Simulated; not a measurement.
Yb LIX, 12 electrons, occupied as [Ne] 3s2.

All-electron calculation, scalar-relativistic Kohn-Sham, PBE, spin-polarised, spherical densities, finite nucleus; Fermi nuclear charge, rms radius 5.3108 fm. Program: a radial shooting solver on a logarithmic mesh with Libxc functionals.

Energy parts (eV):
total: -278535.36
kinetic: 310913.08
electron-nucleus: -609748.51
Hartree: 23972.04
exchange-correlation: -3671.97

Orbitals (lengths in bohr, moments of r in powers of bohr; <r^-3> diverges for s and p1/2):
| orbital | occ. | eigenvalue (eV) | <r^4> | <r^-3> | <r> |
|---|---|---|---|---|---|
| 1s | 2 | -65944.48 | 7.528e-07 | - | 0.01965 |
| 2s | 2 | -14838.58 | 0.0001077 | - | 0.08214 |
| 2p | 6 | -13651.26 | 0.00008094 | 16490 | 0.07283 |
| 3s | 2 | -6080.345 | 0.002839 | - | 0.1968 |
| 3p | 0 | -5726.995 | 0.002741 | 4574 | 0.1921 |
| 4s | 0 | -3274.754 | 0.03015 | - | 0.3630 |

The highest occupied level is 3s at -6080.3 eV. For comparison, the ionisation energy in NIST's Atomic Spectra Database is 6111 eV (theoretical). In exact Kohn-Sham theory the highest level is minus the ionisation energy, but local and semilocal functionals leave it too shallow, through self-interaction and a potential that decays too fast; potentials with the right tail come closer. The density falls to 0.001 e/bohr^3 at r = 0.55 bohr.

Timing: the calculation behind this needed 0.11 s of wall time on one thread (processor not recorded).
